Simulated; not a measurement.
Species: the platinum ion Pt21+. Configuration: [Kr] 4d10 4f11.

Method: Dirac Kohn-Sham, PBE, spin-unpolarised, spherical densities, point nucleus; open shells are shared between the two j in proportion to 2j + 1; computed with a radial shooting solver on a logarithmic mesh with Libxc functionals.

Energy parts (eV):
| part | energy |
|---|---|
| total | -497130.12 |
| kinetic | 569517.52 |
| electron-nucleus | -1218318.55 |
| Hartree | 160827.36 |
| exchange-correlation | -9156.45 |

Orbitals (lengths in bohr, moments of r in powers of bohr; <r^-3> diverges for s and p1/2):
1s1/2: occ. 2; eigenvalue (eV) -78876.30; <r^4> 4.515e-07; <r^2> 0.0004059; <r> 0.01714
2s1/2: occ. 2; eigenvalue (eV) -14302.36; <r^4> 0.00006610; <r^2> 0.006140; <r> 0.07167
2p1/2: occ. 2; eigenvalue (eV) -13730.04; <r^4> 0.00003941; <r^2> 0.004354; <r> 0.05905
2p3/2: occ. 4; eigenvalue (eV) -12000.06; <r^4> 0.00006028; <r^-3> 19620; <r^2> 0.005544; <r> 0.06748
3s1/2: occ. 2; eigenvalue (eV) -3777.411; <r^4> 0.002401; <r^2> 0.03985; <r> 0.1863
3p1/2: occ. 2; eigenvalue (eV) -3521.105; <r^4> 0.002098; <r^2> 0.03638; <r> 0.1766
3p3/2: occ. 4; eigenvalue (eV) -3139.986; <r^4> 0.002867; <r^-3> 4549; <r^2> 0.04279; <r> 0.1920
3d3/2: occ. 4; eigenvalue (eV) -2714.444; <r^4> 0.001907; <r^-3> 793.0; <r^2> 0.03287; <r> 0.1673
3d5/2: occ. 6; eigenvalue (eV) -2632.243; <r^4> 0.002095; <r^-3> 661.2; <r^2> 0.03461; <r> 0.1720
4s1/2: occ. 2; eigenvalue (eV) -1222.461; <r^4> 0.05112; <r^2> 0.1890; <r> 0.4093
4p1/2: occ. 2; eigenvalue (eV) -1113.098; <r^4> 0.05390; <r^2> 0.1919; <r> 0.4109
4p3/2: occ. 4; eigenvalue (eV) -1018.619; <r^4> 0.07135; <r^-3> 1137; <r^2> 0.2214; <r> 0.4419
4d3/2: occ. 4; eigenvalue (eV) -839.1424; <r^4> 0.07996; <r^-3> 181.0; <r^2> 0.2281; <r> 0.4453
4d5/2: occ. 6; eigenvalue (eV) -820.9656; <r^4> 0.08656; <r^-3> 148.4; <r^2> 0.2377; <r> 0.4549
4f5/2: occ. 4.71429; eigenvalue (eV) -590.3571; <r^4> 0.1041; <r^-3> 33.28; <r^2> 0.2435; <r> 0.4561
4f7/2: occ. 6.28571; eigenvalue (eV) -586.1537; <r^4> 0.1077; <r^-3> 31.84; <r^2> 0.2481; <r> 0.4606
5s1/2: occ. 0; eigenvalue (eV) -553.0036; <r^4> 0.7368; <r^2> 0.7368; <r> 0.8139
5p1/2: occ. 0; eigenvalue (eV) -509.8098; <r^4> 0.8492; <r^2> 0.7880; <r> 0.8404
5p3/2: occ. 0; eigenvalue (eV) -482.7778; <r^4> 1.047; <r^-3> 333.6; <r^2> 0.8768; <r> 0.8868
5d3/2: occ. 0; eigenvalue (eV) -413.4185; <r^4> 1.389; <r^-3> 51.46; <r^2> 1.002; <r> 0.9451
5d5/2: occ. 0; eigenvalue (eV) -408.2347; <r^4> 1.464; <r^-3> 42.74; <r^2> 1.030; <r> 0.9580
5f5/2: occ. 0; eigenvalue (eV) -325.7012; <r^4> 2.271; <r^-3> 9.558; <r^2> 1.262; <r> 1.054
5f7/2: occ. 0; eigenvalue (eV) -324.4726; <r^4> 2.312; <r^-3> 9.225; <r^2> 1.274; <r> 1.059

The highest occupied level is 4f7/2 at -586.15 eV. For comparison, the ionisation energy in NIST's Atomic Spectra Database is 610 eV (theoretical). In exact Kohn-Sham theory the highest level is minus the ionisation energy, but local and semilocal functionals leave it too shallow, through self-interaction and a potential that decays too fast; potentials with the right tail come closer. The density falls to 0.001 e/bohr^3 at r = 1.45 bohr.

Beside tabulated values, note that spin-unpolarised runs miss the spin-polarisation part of the exchange energy of open shells.

Time and hardware: the calculation behind this took 0.16 s on one thread (processor not recorded).
